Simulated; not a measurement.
H₂Be, charge +1, doublet, geometry from GFN2-xTB (such geometries of metal compounds can be far from the true shape) (a state made from the parent by changing its charge; the spin is typed, not shown lowest); the program with HF/cc-pVDZ.

This input is right and runs as meant.

The program was given this input:
Input:
```yaml
crystal:
  periodic: [false, false, false]
  atoms:
    - {symbol: Be, position_ang: [0.00000000, 0.00000000, 0.00000000]}
    - {symbol: H, position_ang: [0.00000000, 0.00000000, 1.36263112]}
    - {symbol: H, position_ang: [-0.00000000, -0.00000000, -1.36263112]}
basis:
  gaussian:
    orbitals: cc-pVDZ
hamiltonian:
  xc: hf
total_charge: 1
magnetization: {spin_polarized: true, initial_magnetization: 1}
```

It converges to -15.35666 Eh.

Edit:
Input:
```diff
   gaussian:
-    orbitals: cc-pVDZ
+  orbitals: cc-pVDZ
 hamiltonian:
```

What happens when this is run?

The block under gaussian lost its indent. The program stops before any SCF cycle: `Error: YAML parse error: error: line 8 column 11: 'gaussian:' is empty; name the basis at 'orbitals', or remove the key`.

Edit:
```diff
 total_charge: 1
-magnetization: {spin_polarized: true, initial_magnetization: 1}
+magnetization: {spin_polarized: true, initial_magnetization: 3}
```

Predict the outcome of the edited job.

3 unpaired electrons were typed, another state of the same parity. The run ends without an error, but with the wrong result: -15.18032 Eh against -15.35666 Eh for the correct input (110.7 kcal/mol). Signs: <S^2> 3.75 in place of 0.83.

Edit:
```diff
   xc: hf
-total_charge: 1
+total_charge: 1.5
 magnetization: {spin_polarized: true, initial_magnetization: 1}
```

What does the program do after this edit?

The charge isn't a whole number. The program stops before any SCF cycle: `Error: invalid value for 'total_charge': a molecule in open space takes a whole number`.

Edit:
Input:
```diff
-    - {symbol: H, position_ang: [0.00000000, 0.00000000, 1.36263112]}
-    - {symbol: H, position_ang: [-0.00000000, -0.00000000, -1.36263112]}
+    - {symbol: H, position_ang: [0.00000000, 0.00000000, 2.57499963]}
+    - {symbol: H, position_ang: [-0.00000000, -0.00000000, -2.57499963]}
 basis:
```

Predict the outcome of the edited job.

Coordinates in bohr were typed under position_ang. The run ends without an error, but with the wrong result: -15.28881 Eh against -15.35666 Eh for the correct input (42.58 kcal/mol). Signs: <S^2> 1.57 in place of 0.83.
